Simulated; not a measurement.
`OC[SiH2][SiH3]` + `O[SiH2]O[SiH2]S` → `[SiH3][SiH2]O[SiH2]S` + `OC[SiH2]O`  (redistribution)

Calculated with an electronic-structure code (gas phase, PBE0-D4/def2-TZVP geometries, no zero-point term in ΔE). CCSD(T)/CBS adds triple-zeta CCSD(T) − MP2 to the extrapolated MP2 energy (def2 sets, frozen cores). DFT in def2-TZVPP. One conformer a species, not always the lowest.

(1) Is it downhill or uphill in electronic energy at CCSD(T)/CBS, and by how much? (An estimate is asked.)

(2) What do these levels give: PBE0-D4, ωB97X-V, r2SCAN, PBE0, HF/def2-TZVPP, CCSD/def2-TZVPP? (Estimate.)

Largest T1 diagnostic among the species: 0.012.

Results:

(1) The program gave: Uphill: ΔE = +0.30 eV.

(2) The calculation gave: PBE0-D4 0.30, ωB97X-V 0.29, r2SCAN 0.32, PBE0 0.32, HF/def2-TZVPP 0.29, CCSD/def2-TZVPP 0.31 eV.

Wall-clock times of runs on species here: PBE0-D4/def2-TZVP vibrational analysis (2 runs), 2.7 to 5.7 min each. They ran on 2 to 4 threads of Arm Neoverse V1 (where recorded). Some shared hosts; development build.
